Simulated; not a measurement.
Tb II, 64 electrons, occupied as [Xe] 4f9 6s0.5 7s0.5 (fractional occupations, a model configuration).

All-electron calculation, scalar-relativistic Kohn-Sham, Wu-Cohen GGA, spin-polarised, spherical densities, finite nucleus; open shells are filled with parallel spins first (spin-orbit coupling, left out, can overturn this in heavy ions); Fermi nuclear charge, rms radius 5.06 fm. Program: a radial shooting solver on a logarithmic mesh with Libxc functionals.

Energy parts (eV):
part                      energy
total                 -318560.41
kinetic                342801.98
electron-nucleus      -778015.89
Hartree                123589.66
exchange-correlation    -6936.15

Orbitals (lengths in bohr, moments of r in powers of bohr):
[
 {"orbital": "1s up", "occ.": "1", "eigenvalue (eV)": "-51854.22", "<1/r>": "73.08"},
 {"orbital": "1s down", "occ.": "1", "eigenvalue (eV)": "-51854.22", "<1/r>": "73.08"},
 {"orbital": "2s up", "occ.": "1", "eigenvalue (eV)": "-8602.271", "<1/r>": "16.97"},
 {"orbital": "2s down", "occ.": "1", "eigenvalue (eV)": "-8602.222", "<1/r>": "16.97"},
 {"orbital": "2p up", "occ.": "3", "eigenvalue (eV)": "-7646.616", "<1/r>": "15.81"},
 {"orbital": "2p down", "occ.": "3", "eigenvalue (eV)": "-7646.581", "<1/r>": "15.81"},
 {"orbital": "3s up", "occ.": "1", "eigenvalue (eV)": "-1914.420", "<1/r>": "6.234"},
 {"orbital": "3s down", "occ.": "1", "eigenvalue (eV)": "-1912.565", "<1/r>": "6.238"},
 {"orbital": "3p up", "occ.": "3", "eigenvalue (eV)": "-1619.583", "<1/r>": "5.852"},
 {"orbital": "3p down", "occ.": "3", "eigenvalue (eV)": "-1617.741", "<1/r>": "5.857"},
 {"orbital": "3d up", "occ.": "5", "eigenvalue (eV)": "-1234.638", "<1/r>": "5.553"},
 {"orbital": "3d down", "occ.": "5", "eigenvalue (eV)": "-1233.217", "<1/r>": "5.557"},
 {"orbital": "4s up", "occ.": "1", "eigenvalue (eV)": "-386.8865", "<1/r>": "2.628"},
 {"orbital": "4s down", "occ.": "1", "eigenvalue (eV)": "-382.6595", "<1/r>": "2.627"},
 {"orbital": "4p up", "occ.": "3", "eigenvalue (eV)": "-289.7920", "<1/r>": "2.412"},
 {"orbital": "4p down", "occ.": "3", "eigenvalue (eV)": "-285.6033", "<1/r>": "2.411"},
 {"orbital": "4d up", "occ.": "5", "eigenvalue (eV)": "-156.4312", "<1/r>": "2.124"},
 {"orbital": "4d down", "occ.": "5", "eigenvalue (eV)": "-152.3123", "<1/r>": "2.122"},
 {"orbital": "4f up", "occ.": "7", "eigenvalue (eV)": "-12.4848", "<1/r>": "1.523"},
 {"orbital": "4f down", "occ.": "2", "eigenvalue (eV)": "-8.9278", "<1/r>": "1.481"},
 {"orbital": "5s up", "occ.": "1", "eigenvalue (eV)": "-56.5339", "<1/r>": "1.003"},
 {"orbital": "5s down", "occ.": "1", "eigenvalue (eV)": "-54.3544", "<1/r>": "0.9906"},
 {"orbital": "5p up", "occ.": "3", "eigenvalue (eV)": "-33.6548", "<1/r>": "0.8377"},
 {"orbital": "5p down", "occ.": "3", "eigenvalue (eV)": "-31.9748", "<1/r>": "0.8246"},
 {"orbital": "6s up", "occ.": "0.5", "eigenvalue (eV)": "-9.9538", "<1/r>": "0.3510"},
 {"orbital": "6s down", "occ.": "0", "eigenvalue (eV)": "-9.0699", "<1/r>": "0.3447"},
 {"orbital": "6p up", "occ.": "0", "eigenvalue (eV)": "-6.2737", "<1/r>": "0.2629"},
 {"orbital": "6p down", "occ.": "0", "eigenvalue (eV)": "-5.4992", "<1/r>": "0.2620"},
 {"orbital": "7s up", "occ.": "0.5", "eigenvalue (eV)": "-3.9279", "<1/r>": "0.1555"}
]

The highest occupied level is 7s up at -3.928 eV. The configuration is held as typed, so some empty levels lie below it. The density falls to 0.001 e/bohr^3 at r = 3.95 bohr. The spin density at the nucleus is 23.40 e/bohr^3 (1s 0.09, 2s -0.79, 3s -11.40, 4s 1.32, 5s 10.64, 6s 19.46, 7s 4.07). The electron density at the nucleus is 7.198e+05 e/bohr^3 (large components only).

Time and hardware: the calculation behind this took 0.37 s (wall time) on one thread (processor not recorded).
